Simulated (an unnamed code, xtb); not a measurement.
Molecule: BiBr (charge 0, triplet). SMILES: [Br][Bi]

Atoms: Bi1, Br2. Bonds: Bi1-Br2.

Optimised bond lengths (Å) and angles (degrees) at several levels: GFN1-xTB with xtb; GFN2-xTB with xtb; SVWN5/def2-TZVP with the unnamed code; PBE/def2-TZVP with the unnamed code; r2SCAN/def2-TZVP with the unnamed code; PBE0/def2-TZVP with the unnamed code; MP2/def2-TZVP with the unnamed code.

```json
[
 {"coordinate": "Bi1-Br2", "GFN1-xTB": "[?]", "GFN2-xTB": "2.641", "SVWN5/def2-TZVP": "2.555", "PBE/def2-TZVP": "2.602", "r2SCAN/def2-TZVP": "2.588", "PBE0/def2-TZVP": "2.580", "MP2/def2-TZVP": "2.599"}
]
```

### Question
Some entries are withheld; supply them.

### Answer

- Bi1-Br2, GFN1-xTB: 2.614
